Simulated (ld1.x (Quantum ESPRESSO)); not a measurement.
Po: ultrasoft pseudisation with PBE, scalar-relativistic reference atom.

ld1.x (Quantum ESPRESSO) 7.5 input, shortened:

```
&input
   title='Po', zed=84., rel=1, dft='PBE', iswitch=3,
   config='[Xe] 4f14 5d10 6s1.75 6p4.25 6d-2'
 /
 &inputp
   pseudotype=3, tm=.true., lloc=-1, rcloc=2.50,
   nlcc=.true.,
   which_augfun='PSQ', rmatch_augfun=2.08
 /
6
6S  1  0   1.75   0.00  2.14  2.44  0.0
6S  1  0   0.00   3.60  2.14  2.44  0.0
6P  2  1   4.25   0.00  2.26  2.62  0.0
6P  2  1   0.00  -0.05  2.26  2.62  0.0
6D  3  2  -2.00  -0.20  2.50  2.86  0.0
6D  3  2  -2.00   0.40  2.50  2.86  0.0
 &test
   configts(1)='6s1.75 6p4.25'
 /
```

Poles of the logarithmic derivatives, all-electron (AE) and pseudo (PS). s: poles at -0.9, 4.8 (AE) and -0.9, 4.7 (PS) Ry. p: poles at 0.5 (AE) and 0.5 (PS) Ry. d: poles at -2.5, 2.6 (AE) and 2.8 (PS) Ry. Test radius 3.08 bohr.

* Cutoffs needed: 8 Ry and 12 Ry (the cutoffs (Ry, on a coarse ladder) from which the occupation-weighted sum of valence levels, in a spherical-Bessel basis at the reference potential, stays within 10 and 1 mRy of its value at 400 Ry)
* Ghost test: no extra level below or beside the all-electron valence levels (s, p, d, f tested) (spherical-Bessel basis up to 400 Ry, 20 bohr box)
* Configuration tests: test run stopped at test 2 of 7 (negative rho)
* Lowest eigenvalue of the overlap operator: 0.53 (s channel)
* Density cutoff estimated by the generator: 87 Ry

Run time: the calculation behind this needed 1.2 s on one thread (processor not recorded).
